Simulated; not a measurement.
Values are calculated unless marked as measured or tabulated.
Question: Species: Pa V. Configuration: [Hg] 5f1.5 6p5.5 (fractional occupations, a model configuration). Level of theory: scalar-relativistic Kohn-Sham, SOGGA, spin-polarised, spherical densities, point nucleus; open shells are filled with parallel spins first (spin-orbit coupling, left out, can overturn this in heavy ions) (a radial shooting solver on a logarithmic mesh with Libxc functionals). Some entries of the table are withheld. Estimate them.

orbital  occ.  eigenvalue (hartree)  <r> (bohr)  <r^2> (bohr^2)
1s up       1             -4154.683     0.01386       0.0002695
1s down     1             -4154.683     0.01386       0.0002695
2s up       1             -774.6702     0.05823        0.004035
2s down     1             -774.6697     0.05823        0.004035
2p up       3             -645.8648     0.05413        0.003592
2p down     3             -645.8641     0.05413        0.003592
3s up       1             -195.8380      0.1502         0.02585
3s down     1             -195.8327      0.1502         0.02585
3p up       3             -160.0014      0.1543         0.02764
3p down     3             -159.9959      0.1543         0.02764
3d up       5             -128.4758      0.1403         0.02299
3d down     5             -128.4715      0.1403         0.02299
4s up       1             -50.52472      0.3259          0.1198
4s down     1             -50.52057      0.3259          0.1198
4p up       3             -38.81822      0.3507          0.1396
4p down     3             -38.81450      0.3507          0.1396
4d up       5             -26.88936      0.3643          0.1527
4d down     5             -26.88532      0.3643          0.1527
4f up       7             -14.17763      0.3622          0.1539
4f down     7             -14.17187      0.3622          0.1538
5s up       1             -12.18242      0.6817          0.5193
5s down     1             -12.16368      0.6812          0.5185
5p up       3              -8.58960      0.7678          0.6614
5p down     3              -8.56491      0.7669          0.6598
5d up       5              -4.77314      0.9051          0.9298
5d down     5              -4.74036      0.9033          0.9262
6s up       1              -2.99014       1.480           2.439
6s down     1              -2.94297       1.482           2.446
6p up       3              -2.08517       1.768           3.486
6p down   2.5              -2.04246       1.776           3.519
5f up     1.5              -1.38606       1.398           2.321
5f down     0              -1.34350       1.402           2.342
6d up       0              -1.18306         (1)           6.356
6d down     0              -1.15375         (2)           6.504
7s up       0              -1.09283       3.091           10.57
7s down     0              -1.07536       3.113           10.72
7p up       0              -0.83894       3.687           15.06

Answer: 
(1) 6d up <r> (bohr): 2.381
(2) 6d down <r> (bohr): 2.408

The calculation behind this took 0.42 s on one thread (processor not recorded).
